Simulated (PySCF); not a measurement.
Isomers of C9H9NS, one GFN2-xTB conformer each. Single-point energies are computed at PBE0/pcSseg-1 (PySCF, gas phase, no added dispersion term), electronic only.

```csv
SMILES,GFN2-xTB relative energy (kJ/mol)
CCc1ccc2scnc2c1,25.4
CCc1csc2cnccc12,51.8
CCc1cc2ccsc2cn1,50.0
CSc1cc(C)cc(C#N)c1,176.9
Cc1ccc2sc(C)nc2c1,0.0
```

Conformers: `[CH3:1][CH2:2][c:3]1[cH:4][cH:5][c:6]2[s:7][cH:8][n:9][c:10]2[cH:11]1` with C1–C2–C3–C4 88°; `[CH3:1][CH2:2][c:3]1[cH:4][s:5][c:6]2[cH:7][n:8][cH:9][cH:10][c:11]12` with C1–C2–C3–C4 -100°; `[CH3:1][CH2:2][c:3]1[cH:4][c:5]2[cH:6][cH:7][s:8][c:9]2[cH:10][n:11]1` with C1–C2–C3–C4 -87°; `[CH3:1][S:2][c:3]1[cH:4][c:5]([CH3:6])[cH:7][c:8]([C:9]#[N:10])[cH:11]1` with C1–S2–C3–C4 0°.

Q: What does PBE0/pcSseg-1 give for the same structures?

A: 
```csv
SMILES,PBE0/pcSseg-1 E (Eh),PBE0/pcSseg-1 (kJ/mol),GFN2-xTB (kJ/mol),point group
Cc1ccc2sc(C)nc2c1,-800.65846,0.0,0.0,near Cs
CCc1ccc2scnc2c1,-800.64827,26.8,25.4,C1
CCc1cc2ccsc2cn1,-800.64110,45.6,50.0,C1
CCc1csc2cnccc12,-800.63926,50.4,51.8,C1
CSc1cc(C)cc(C#N)c1,-800.61984,101.4,176.9,near Cs
```

Both levels put the same isomer lowest; measured from each level's own lowest isomer, the values differ by up to 75.5 kJ/mol (CSc1cc(C)cc(C#N)c1: 176.9 against 101.4). As drawn, the highest has a C≡N group, which the lowest lacks. Neighbours about 10 kJ/mol apart or less (CCc1cc2ccsc2cn1 and CCc1csc2cnccc12) can change places with a better method, another conformer or zero-point energy.

Q: Which frontier levels, dipoles and rotational constants go with these structures?

A: 
```json
{"SMILES": "Cc1ccc2sc(C)nc2c1", "HOMO (eV, PBE0/pcSseg-1)": "-6.65", "LUMO (eV)": "-0.92", "dipole (D)": "0.73", "A, B, C (MHz)": "2554, 645.8, 518.8"}
{"SMILES": "CCc1ccc2scnc2c1", "HOMO (eV, PBE0/pcSseg-1)": "-6.82", "LUMO (eV)": "-1.10", "dipole (D)": "1.37", "A, B, C (MHz)": "2609, 597.8, 510.2"}
{"SMILES": "CCc1cc2ccsc2cn1", "HOMO (eV, PBE0/pcSseg-1)": "-6.66", "LUMO (eV)": "-1.25", "dipole (D)": "2.37", "A, B, C (MHz)": "2661, 595.9, 510.7"}
{"SMILES": "CCc1csc2cnccc12", "HOMO (eV, PBE0/pcSseg-1)": "-6.64", "LUMO (eV)": "-1.24", "dipole (D)": "3.17", "A, B, C (MHz)": "1400, 942.5, 591.8"}
{"SMILES": "CSc1cc(C)cc(C#N)c1", "HOMO (eV, PBE0/pcSseg-1)": "-6.55", "LUMO (eV)": "-1.48", "dipole (D)": "6.26", "A, B, C (MHz)": "1386, 659.3, 449.3"}
```

Run times: 5 timed runs behind this (PBE0/pcSseg-1 NMR shielding; inputs of 20 atoms) took 51 to 85 s of wall time each (median 52 s), on one thread (processor not recorded).
